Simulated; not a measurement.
Question: Coherent X-ray form factor from a spherical all-electron density. All-electron calculation, Dirac Kohn-Sham, HCTH/407, spin-unpolarised, spherical densities, point nucleus. Program: a radial shooting solver on a logarithmic mesh with Libxc functionals.

sin(theta)/lambda (1/angstrom),f0 (electrons)
0.05,99.162
0.1,96.770
0.15,93.149
0.2,88.727
0.25,83.929
0.3,79.097
0.4,70.150
0.5,62.651
0.6,56.532
0.8,47.282
1,40.603
1.25,34.339
1.5,29.332
2,21.559

The species is in the configuration that NIST lists as its ground one. Which atom or ion scatters so?

Answer: The lawrencium ion Lr3+, [Rn] 5f14. Extrapolating in s^2 from the first two rows gives f0(0) = 100.0, near the electron count 100; among species with that count, the fall with angle is slower the higher Z, and the table is that of Z = 103; from so few rows the species is fixed only to a neighbour or two.

Timing: the calculation behind this needed 0.23 s of wall time on one thread (processor not recorded).
